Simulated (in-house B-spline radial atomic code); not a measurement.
**PBE hybrid excitations of Db⁵⁺**

Method: PBE hybrid with 0 exact exchange. Computed with a B-spline radial code for spherical atoms: linear response of the closed shell [Rn] 5f14 with the functional's adiabatic kernel; scalar-relativistic (spin-free one-electron X2C), finite nucleus, no spin-orbit coupling, no double excitations, S, P, D and F terms only; shells from n = 4 respond. Only terms of natural parity with L up to 3 were computed.

Spin-orbit coupling is strong here, so these LS terms don't match observed levels.

Command:
```bash
python run_td.py task.json out
```
Settings (radii: box in bohr, nucleus in fm):
```
Z                        105
electrons                100
configuration            [Rn] 5f14
hamiltonian              x2c
method                   pbeh
box_radius               16.35
exact_exchange_fraction  0
rms_radius               5.95995
intervals                69
```

Cost of the run: 7.6 s on 1 thread of Intel(R) Xeon(R) Platinum 8259CL CPU @ 2.50GHz (Skylake/Cascade Lake) (shared host).

The lowest states, in the order of their Tamm-Dancoff energies; the method's threshold (minus the highest occupied level) is 76.41 eV. Labels give the largest channel, * marks a mixed state, and oscillator strengths are full-response dipole values. Semilocal kernels can invert the small singlet-triplet splittings of Rydberg terms. Energies in eV:

```csv
state,full response,Tamm-Dancoff,oscillator strength
5f → 6d 3P,26.164,26.211,-
5f → 6d 3F,26.563,26.585,-
5f → 6d 1F,27.252,27.265,-
5f → 7s 3F,28.782,28.787,-
5f → 7s 1F,28.985,28.989,-
5f → 6d 1P,28.751,29.018,0.319
6p → 6d 3P,38.57,38.63,-
6p → 6d 3F,?,?,-
5f → 7p 3D,40.50,40.51,-
6p → 6d 1F,40.69,40.73,-
5f → 7p 1D,40.87,40.89,-
6p → 7s 3P,41.73,41.73,-
6p → 7s 1P,42.11,42.17,0.101
6p → 6d 1P,45.65,46.67,5.33
5f → 6f 3S,?,?,-
5f → 6f 3D,51.97,51.97,-
```

Q: Where does 5f → 6f 3S lie?

A: At 51.62 eV in full response, 51.63 eV in Tamm-Dancoff.

Q: Where does 6p → 6d 3F lie?

A: At 38.96 eV in full response, 39.01 eV in Tamm-Dancoff.

Q: How large is the singlet-triplet splitting of 5f → 6d (F terms) in Tamm-Dancoff?

A: 0.681 eV, from the unrounded values.

Q: What polarisabilities and dispersion coefficient does the method give?

A: Dipole 3.587 bohr³, quadrupole 5.169 bohr⁵, C6 21.37 hartree·bohr⁶ for two such species.
